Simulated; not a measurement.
Bh, configuration [Rn] 5f14 6d5 7s2.

Method: Dirac Kohn-Sham, PBE, spin-unpolarised, spherical densities, finite nucleus; open shells are shared between the two j in proportion to 2j + 1; Fermi nuclear charge, rms radius 5.97 fm (estimated from 0.836 A^(1/3) + 0.57 fm); computed with a radial shooting solver on a logarithmic mesh with Libxc functionals.

Energy parts (eV):
| part | energy |
|---|---|
| total | -1137236.15 |
| kinetic | 1547306.77 |
| electron-nucleus | -3079206.74 |
| Hartree | 412097.79 |
| exchange-correlation | -17433.96 |

Orbitals (lengths in bohr, moments of r in powers of bohr):
orbital  occ.  eigenvalue (eV)       <r^4>
1s1/2       2        -169246.8   8.338e-08
2s1/2       2        -33632.93  0.00001033
2p1/2       2        -32692.78   5.528e-06
2p3/2       4        -24302.34  0.00001446
3s1/2       2        -8886.568   0.0003693
3p1/2       2        -8434.439   0.0003015
3p3/2       4        -6427.311   0.0006033
3d3/2       4        -5718.305   0.0003669
3d5/2       6        -5356.002   0.0004401
4s1/2       2        -2464.649    0.007020
4p1/2       2        -2247.343    0.006841
4p3/2       4        -1686.307     0.01249
4d3/2       4        -1346.425     0.01207
4d5/2       6        -1251.554     0.01403
4f5/2       6        -804.2819     0.01203
4f7/2       8        -776.9358     0.01291
5s1/2       2        -603.5131      0.1067
5p1/2       2        -509.3051      0.1190
5p3/2       4        -355.1632      0.2191
5d3/2       4        -217.6885      0.3089
5d5/2       6        -195.3590      0.3651
6s1/2       2         -96.6840       2.201
6p1/2       2         -65.5847       3.196
6p3/2       4         -37.9508       7.395
5f5/2       6         -37.9345       1.152
5f7/2       8         -33.8508       1.303
7s1/2       2          -7.3101       142.9
6d3/2       2          -5.4928       53.52
6d5/2       3          -3.8525       85.46

The highest occupied level is 6d5/2 at -3.853 eV. For comparison, the ionisation energy in NIST's Atomic Spectra Database is 7.7 eV (semi-empirical). In exact Kohn-Sham theory the highest level is minus the ionisation energy, but local and semilocal functionals leave it too shallow, through self-interaction and a potential that decays too fast; potentials with the right tail come closer. The density falls to 0.001 e/bohr^3 at r = 4.73 bohr.

Beside tabulated values, note that spin-unpolarised runs miss the spin-polarisation part of the exchange energy of open shells.

Timing: the calculation behind this needed 0.28 s of wall time on one thread (processor not recorded).
